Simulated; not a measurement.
Starting geometry of a relaxation: WF5(OH) (intended: bonds 5 F–W, 1 H–O, 1 O–W), all coordinates scaled by 0.88.

```xyz
8

W     -0.1122     0.2394    -0.0517
F     -0.8006     1.6708    -0.3601
F      1.1247     1.0643     0.6350
F      0.6298     0.3538    -1.5076
F     -0.9097     0.2440     1.3794
F     -1.4072    -0.4687    -0.7624
O      0.5659    -1.1718     0.2559
H      0.9092    -1.9318     0.4116
```
Charge 0, spin multiplicity 3.

**Question.** Does this structure survive relaxation with PBE0/def2-TZVP with def2 ECPs, unrestricted as run, and what comes out?

**Answer.** After 17 energy evaluations the energy has fallen by 1380.3 kJ/mol and the intended bonds are there. The end point (Cs): first-order saddle, 184i cm⁻¹. The lowest imaginary mode moves mainly H8.
Displaced along the imaginary mode, the structure relaxes by a further 8.58 kJ/mol and now the bonds are those of the previous point (now against before: another conformation or arrangement). The end point (Cs): minimum.

Final geometry:
Bond lengths (Å): W1–F2 1.848, W1–F3 1.837, W1–F4 1.905, W1–F5 1.884, W1–F6 1.837, W1–O7 2.258, O7–H8 0.982; angles (°): F2–W1–F3 104.0, F2–W1–F4 93.6, F2–W1–F5 88.7, F2–W1–F6 104.1, F2–W1–O7 176.2, F3–W1–F4 88.8, F3–W1–F5 90.7, F3–W1–F6 151.8, F3–W1–O7 75.9, F4–W1–F5 177.7, F4–W1–F6 88.8, F4–W1–O7 82.7, F5–W1–F6 90.6, F5–W1–O7 95.0, F6–W1–O7 75.9, W1–O7–H8 106.7.

At the end point <S²> = 2.00. Spin–orbit coupling is left out, which matters for heavy atoms. The multiplicity was held at 3; other spin states were not compared. WF5(OH) is formally d⁰ W(VI), for which a closed-shell singlet ground state is expected, so the geometry above, with its long W–O bond, is that of an excited triplet. Bonds are judged by distance (1.2 times the sum of covalent radii, 1.32 for bridging hydrogen, 1.5 where pieces are held stiffly; atoms across a flat four-ring of two O, N, S or halogen bridges, and doubly bridged s-block atoms, are not joined).
